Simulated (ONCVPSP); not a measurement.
**Am: one change to an ONCV potential, before and after**

ONCVPSP 4.0.1 input, shortened (lines: element, Z, core and valence counts, functional; n l f; lmax; l rc ep ncon nbas qcut; lloc lpopt rc5 dvloc0; l nproj debl; icmod fcfact rcfact), PBE, scalar-relativistic:

```
  Am 95.00   13    5        4      upf
    1    0    2.00
    2    0    2.00
    2    1    6.00
    3    0    2.00
    3    1    6.00
    3    2   10.00
    4    0    2.00
    4    1    6.00
    4    2   10.00
    4    3   14.00
    5    0    2.00
    5    1    6.00
    5    2   10.00
    5    3    7.00
    6    0    2.00
    6    1    6.00
    7    0    1.75
    7    1    0.25
    3
    0    2.45    0.00    3    6    6.30
    1    2.90    0.00    4    9    4.60
    2    2.30    0.46    3    7    3.50
    3    1.80    0.00    4    8    9.30
    3    5    1.80    0.00
    0    2    3.80
    1    2    1.00
    2    3    1.60
    3    0    3.10
    3    3.75    1.30
```

In the d channel the program set the typed energies aside and used 0.050, 1.650, 3.250 Ha.

Change: core correction Teter function, fcfact 3.75, rcfact 1.72.

Cutoffs: the cutoffs (Ha) at which the residual kinetic energy of the hardest occupied pseudo-wave falls to 1 and 0.1 mHa per electron; they do not see the model core or the augmentation charge, which bear on the density cutoff. Errors are all-electron minus pseudo energies relative to the spin-unpolarised reference configuration.

Q: What does the change do?

A: The potential gets neither clearly harder nor softer (36 Ha and 39 Ha → 36 Ha and 39 Ha); both files keep a bound ghost (s); of the 4 tests that both files solve, the error grows in 3 and shrinks in 0 by more than 15 % and 0.3 meV (median size 4.9 → 10.7 meV). A model core, the more so a compact one, raises the density cutoff, which this test does not measure.

```csv
quantity,base,changed
"cutoff, loose",36 Ha,36 Ha
"cutoff, tight",39 Ha,39 Ha
bound ghosts,s,s
GHOST(+) flags under 300 eV,"p at 9.1 eV, d at 179.9 eV","p at 9.1 eV, d at 179.9 eV"
"error for 5f7 6s2 6p6 7s2 7p0, meV [ΔE -0.74 eV]",+0.5,+0.4
"error for 5f7 6s2 6p6 7s1 7p0, meV [ΔE 5.65 eV]",-3.9,-5.1
"error for 5f7 6s2 6p6 7s0 7p0, meV [ΔE 17.53 eV]",-9.7,-24
"error for 5f7 6s2 6p6 7s0 7p1, meV [ΔE 9.65 eV]",-5.9,-16
s: phases at 2.48 bohr within 0.05 rad from the reference energy up to (Ha; the scan ends near 5),4.9,4.9
p: phases at 2.94 bohr within 0.05 rad from the reference energy up to (Ha; the scan ends near 5),0.3,0.3
d: phases at 2.34 bohr within 0.05 rad from the reference energy up to (Ha; the scan ends near 5),to the end of the scan,to the end of the scan
f: phases at 1.83 bohr within 0.05 rad from the reference energy up to (Ha; the scan ends near 5),1.0,1.0
"rms error of d²Exc/dni dnj with the model core, mHa",1.64,2.45
```

 A true bound ghost makes a file unfit for plane-wave use even where its test errors are small: the radial tests pick states by their node count and pass the ghost by.

The phases are scanned on a grid, which can step over a narrow ghost, so a range of agreement may be shorter than given.

Run times: of two timed runs behind this, the shorter took 10 s of wall time and the longer 11 s, on one thread (processor not recorded).
